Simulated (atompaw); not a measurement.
# How hard is this radium (Ra) PAW (atompaw) potential?

Ra (Z = 88), PAW, made with atompaw 4.2.0.5 (PBE, scalar-relativistic). Core [Xe] 4f14 5d10, reference 6s2 6p6 6d0 7s2 7p0. Waves: 6s (bound): rc 2.35 bohr; 7s (bound): rc 3.00 bohr; 6p (bound): rc 3.00 bohr; 7p (bound, empty): rc 3.00 bohr; 6d (bound, empty): rc 3.00 bohr; 6d channel at 0.25 Ry: rc 3.00 bohr. Local part: bessel scheme, radius 2.65 bohr. Core correction: smooth core density matched at 2.35 bohr. Augmentation charge: besselshape compensation charge, radius 2.55 bohr; PAW radius 3.00 bohr; waves and projectors: custom polynom vanderbiltortho.

The pseudo-atom Hamiltonian at the reference potential is diagonalised in spherical Bessel functions j_l(qr) that vanish at 20 bohr, with q² up to the cutoff. All-electron valence levels (Ry): 6s -2.5699, 7s -0.2412, 6p -1.2186, 7p -0.0741, 6d -0.0964.

**Question.** How do the lowest levels (Ry) of each channel move with the cutoff, and are there ghosts?

**Answer.**

```json
{"cutoff (Ry)": "8", "s #1": "-2.5694", "s #2": "-0.2410", "s #3": "0.0019", "p #1": "-1.2179", "p #2": "-0.0739", "d #1": "-0.0963", "f #1": "0.0833", "f #2": "0.1872", "Σ f·Δε (mRy)": "5.4"}
{"cutoff (Ry)": "10", "s #1": "-2.5695", "s #2": "-0.2411", "s #3": "0.0018", "p #1": "-1.2180", "p #2": "-0.0739", "d #1": "-0.0964", "f #1": "0.0833", "f #2": "0.1872", "Σ f·Δε (mRy)": "4.3"}
{"cutoff (Ry)": "12", "s #1": "-2.5697", "s #2": "-0.2412", "s #3": "0.0018", "p #1": "-1.2183", "p #2": "-0.0739", "d #1": "-0.0964", "f #1": "0.0833", "f #2": "0.1872", "Σ f·Δε (mRy)": "2.3"}
{"cutoff (Ry)": "15", "s #1": "-2.5699", "s #2": "-0.2412", "s #3": "0.0018", "p #1": "-1.2185", "p #2": "-0.0740", "d #1": "-0.0964", "f #1": "0.0833", "f #2": "0.1872", "Σ f·Δε (mRy)": "0.3"}
{"cutoff (Ry)": "18", "s #1": "-2.5699", "s #2": "-0.2412", "s #3": "0.0018", "p #1": "-1.2185", "p #2": "-0.0740", "d #1": "-0.0964", "f #1": "0.0833", "f #2": "0.1872", "Σ f·Δε (mRy)": "0.2"}
{"cutoff (Ry)": "21", "s #1": "-2.5699", "s #2": "-0.2412", "s #3": "0.0018", "p #1": "-1.2185", "p #2": "-0.0740", "d #1": "-0.0964", "f #1": "0.0833", "f #2": "0.1872", "Σ f·Δε (mRy)": "0.1"}
{"cutoff (Ry)": "400", "s #1": "-2.5699", "s #2": "-0.2412", "s #3": "0.0018", "p #1": "-1.2186", "p #2": "-0.0740", "d #1": "-0.0964", "f #1": "0.0833", "f #2": "0.1872", "Σ f·Δε (mRy)": "0.0"}
```

Result: no extra level below or beside the all-electron valence levels (s, p, d, f tested); 10 mRy is reached at 8 Ry and 1 mRy at 15 Ry.

Time and hardware: the atompaw run behind this took 14 s of wall time on one thread (processor not recorded).
